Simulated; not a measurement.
The mean radii <r> (bohr) of the occupied orbitals of an atom or ion are listed with their occupations. All-electron calculation, non-relativistic Kohn-Sham, PBE, spin-polarised, spherical densities, point nucleus. Program: a radial shooting solver on a logarithmic mesh with Libxc functionals.

orbital  occ.      <r>
1s          2  0.01719
2s          2  0.07207
2p          6  0.06081
3s          2   0.1801
3p          6   0.1711
3d         10   0.1485
4s          2   0.3880
4p          6   0.3885
4d         10   0.3874
4f         14   0.3806
5s          2   0.8206
5p          6   0.8626
5d         10   0.9847
6s          2    1.880
6p          6    2.143
7s          2    5.225

Name the element and its charge. Open shells, if any, are filled with parallel spins first.

Answer. Z = 88, radium, charge 0: Ra in [Rn] 7s2. The 1s radius gives Z: for a bare nucleus <r> = 1.5/Z, 0.01705 bohr for Z = 88, and screening makes it slightly larger (0.01719 here). The occupations add up to 88, and the charge is Z minus that.

Time and hardware: the calculation behind this took 0.45 s on one thread (processor not recorded).
